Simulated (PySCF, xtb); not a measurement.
C4H3BrClF, SMILES F[C@H](Br)C(Cl)=C=C. Other conformers were not sampled.

Harmonic wavenumbers (cm⁻¹) from GFN2-xTB (xtb) at its own minimum, in rising order: 23, 99, 111, 211, 261, 277, 366, 430, 482, 559, 642, 719, 874, 940, 959, 1070, 1155, 1254, 1272, 1414, 2062, 2938, 3076, 3086.

Question: What does PBE-D3(BJ)/def2-SVP (PySCF 2.14.0) give at its own minimum? (Estimate from the structure and the level; the computed values follow.)

Answer: 45, 116, 127, 216, 273, 297, 402, 453, 509, 568, 672, 743, 855, 947, 991, 1106, 1169, 1244, 1307, 1405, 2020, 3030, 3048, 3134. Paired by order, the mean absolute difference is 25 cm⁻¹ and the zero-point energies are 34.7 and 35.3 kcal/mol.
